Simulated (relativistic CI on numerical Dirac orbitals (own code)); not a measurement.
# What each ingredient does to the levels of Og95+

Base calculation: Dirac-Coulomb-Breit CI, separate exchange-only KLI orbitals for each configuration, model QED, unscaled Slater integrals.

Configurations in the expansion (outside the closed core [Ne]): 3s2.3p6.3d5, 3s2.3p5.3d6, 3s2.3p4.3d7, 3s.3p6.3d6, 3p6.3d7, 3s2.3p6.3d4.4s, 3s.3p5.3d7, 3s2.3p6.3d4.4p, 3s2.3p6.3d4.4d, 3s2.3p5.3d5.4s, 3s2.3p6.3d3.4s2, 3s2.3p6.3d4.4f, 3s2.3p6.3d3.4s.4d, 3s2.3p6.3d3.4p2, 3s2.3p6.3d4.5s, 3s.3p6.3d4.4s2. Levels of other configurations are missing.

Variants: (1) valence Slater integrals scaled by 0.9; (2) QED terms removed; (3) one mean potential for all configurations. Shifts of the energy above 3s2.3p6.3d5 2D_5/2, in eV, for the lowest level and the first level of each name with at least 55 % of one term (blank where a level changes its place among those of its configuration and J or its character, or is not in the variant):

```tsv
Level	Base	Δ(1)	Δ(2)	Δ(3)
3s2.3p6.3d5 2D_5/2	0.00	0.00	0.00	0.00
3s2.3p6.3d5 2D_3/2	695.56	-5.88	-1.04	-0.01
3s2.3p6.3d5 2I_13/2	1249.57	-0.26	-2.12	0.00
3s2.3p6.3d5 4G_9/2	1250.68	+0.64	-2.12	-0.01
3s2.3p6.3d5 4D_1/2	1267.38	-0.01	-2.11	-0.01
3s2.3p6.3d5 4F_5/2	1287.50	-2.12	-2.10	-0.01
3s2.3p6.3d5 2P_3/2	1344.85	-7.67	-2.09	-0.02
3s2.3p5.3d6 4H°_13/2	1828.12	+5.64	+5.71	-1.46
3s2.3p5.3d6 4I°_15/2	1838.63	+4.03	+5.71	-1.46
3s2.3p5.3d6 2H°_11/2	1898.39	-0.83	+5.71	-1.47
```

At this charge energies of transitions that change n are usually good to better than 1 %, and those within a shell (Δn = 0) to a few per cent.

Ionisation energy from the two ground configurations alone: base 15149.5 eV.

LS names give the leading component of a level, which can be under half, so a name can repeat, a term be missing and a line seem to break the LS rules.

Run times: 4 timed runs behind this needed 1.1 to 1.4 s of wall time each, on one thread (processor not recorded).
